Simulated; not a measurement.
Q: Coulomb parameter of the 5d shell of neutral tantalum in the model configuration [Xe] 4f14 5d2 6s2 6p1, as a second difference U = [E(n + 0.25) + E(n - 0.25) - 2 E(n)] / (0.25)^2 with all orbitals relaxed. "Bare": the charge of the atom changes with n. "Screened": the 6p shell takes up the change at fixed total charge, which measures U(5d,5d) + U(6p,6p) - 2 U(5d,6p). Calculated with a radial shooting solver on a logarithmic mesh with Libxc functionals: Dirac Kohn-Sham, LDA (Slater exchange, Perdew-Wang correlation), spin-unpolarised, spherical densities, point nucleus; open shells are shared between the two j in proportion to 2j + 1. Estimate both.

A: U(bare) = 7.958 eV, U(screened by 6p) = 1.767 eV. The step up makes a negative ion, whose loosely bound charge lowers the bare value.

Time and hardware: 5 timed runs behind this took 0.29 to 0.32 s of wall time each (median 0.31 s), on one thread (processor not recorded).
